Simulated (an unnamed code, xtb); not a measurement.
C3H3F3S: 9 structures ranked

9 gas-phase structures of C3H3F3S, from a drawn sample of its isomers (lower ones may exist). Each was relaxed with GFN2-xTB; where two conformers were screened, the lower at r2SCAN-D4/def2-SVP//GFN2-xTB is listed:

A. `FCSC=C(F)F`, a singlet
B. `F[C@@H]1CSC1(F)F`, a singlet
C. `CSC(F)=C(F)F`, a singlet
D. `F[C@@H]1CC(F)(F)S1`, a singlet
E. `FC(F)[C@@H]1S[C@@H]1F`, a singlet
F. `FC(F)[C@H](F)C=S`, a singlet
G. `CC(=S)C(F)(F)F`, a singlet
H. `F/C=C/SC(F)F`, a singlet
I. `C=CSC(F)(F)F`, a singlet

Q: Estimate their order in r2SCAN-D4/def2-SVP//GFN2-xTB energy at these geometries, lowest first.

A: Calculated order at r2SCAN-D4/def2-SVP//GFN2-xTB: G (0.000), D (0.446), I (0.531), B (0.567), E (0.629), F (0.935), H (1.129), A (1.178), C (1.403) eV. Less than 1 kcal/mol parts I and B, so the order within that pair means little.

Energies above the lowest of each column, in eV; the last columns are at r2SCAN-D4/def2-SVP geometries and were run for some of them only (a dash: not run or not comparable):

```json
{"structure": "G", "GFN2-xTB": "0.181", "HF/STO-3G": "1.078", "r2SCAN-D4/def2-SVP//GFN2-xTB": "0.000", "r2SCAN-D4/def2-SVP": "0.000", "CCSD(T)/def2-SVP + ΔMP2/def2-TZVPP": "0.000"}
{"structure": "D", "GFN2-xTB": "0.000", "HF/STO-3G": "0.000", "r2SCAN-D4/def2-SVP//GFN2-xTB": "0.446", "r2SCAN-D4/def2-SVP": "0.461", "CCSD(T)/def2-SVP + ΔMP2/def2-TZVPP": "0.312"}
{"structure": "I", "GFN2-xTB": "0.708", "HF/STO-3G": "1.027", "r2SCAN-D4/def2-SVP//GFN2-xTB": "0.531", "r2SCAN-D4/def2-SVP": "0.506", "CCSD(T)/def2-SVP + ΔMP2/def2-TZVPP": "0.387"}
{"structure": "B", "GFN2-xTB": "0.144", "HF/STO-3G": "0.168", "r2SCAN-D4/def2-SVP//GFN2-xTB": "0.567", "r2SCAN-D4/def2-SVP": "0.547", "CCSD(T)/def2-SVP + ΔMP2/def2-TZVPP": "–"}
{"structure": "E", "GFN2-xTB": "0.289", "HF/STO-3G": "1.145", "r2SCAN-D4/def2-SVP//GFN2-xTB": "0.629", "r2SCAN-D4/def2-SVP": "0.627", "CCSD(T)/def2-SVP + ΔMP2/def2-TZVPP": "–"}
{"structure": "F", "GFN2-xTB": "0.798", "HF/STO-3G": "1.964", "r2SCAN-D4/def2-SVP//GFN2-xTB": "0.935", "r2SCAN-D4/def2-SVP": "–", "CCSD(T)/def2-SVP + ΔMP2/def2-TZVPP": "–"}
{"structure": "H", "GFN2-xTB": "0.786", "HF/STO-3G": "1.417", "r2SCAN-D4/def2-SVP//GFN2-xTB": "1.129", "r2SCAN-D4/def2-SVP": "–", "CCSD(T)/def2-SVP + ΔMP2/def2-TZVPP": "–"}
{"structure": "A", "GFN2-xTB": "0.751", "HF/STO-3G": "1.296", "r2SCAN-D4/def2-SVP//GFN2-xTB": "1.178", "r2SCAN-D4/def2-SVP": "–", "CCSD(T)/def2-SVP + ΔMP2/def2-TZVPP": "–"}
{"structure": "C", "GFN2-xTB": "0.892", "HF/STO-3G": "1.240", "r2SCAN-D4/def2-SVP//GFN2-xTB": "1.403", "r2SCAN-D4/def2-SVP": "–", "CCSD(T)/def2-SVP + ΔMP2/def2-TZVPP": "–"}
```

CCSD(T)/def2-SVP + ΔMP2/def2-TZVPP puts G lowest of those it was run on; GFN2-xTB picks D, HF/STO-3G picks D. Flexible structures stand in one conformer each, not always the lowest. Frequencies (GFN2-xTB) were run for D, G, I alone. The ΔMP2 step shifts differences by up to 0.350 eV, which makes them less sure. ΔMP2 is the change of the MP2 energy from the smaller to the larger basis.

Over these structures GFN2-xTB departs from r2SCAN-D4/def2-SVP//GFN2-xTB by 0.217 eV on average once a common shift is removed. The r2SCAN-D4/def2-SVP//GFN2-xTB energy: about 1.6 s on a shared host (unnamed code, xtb 6.7.1).

Hardware for the timed runs behind this: 2 threads of Intel Xeon Platinum 8488C (Sapphire Rapids). The machines were shared, and the unnamed code was a development build.
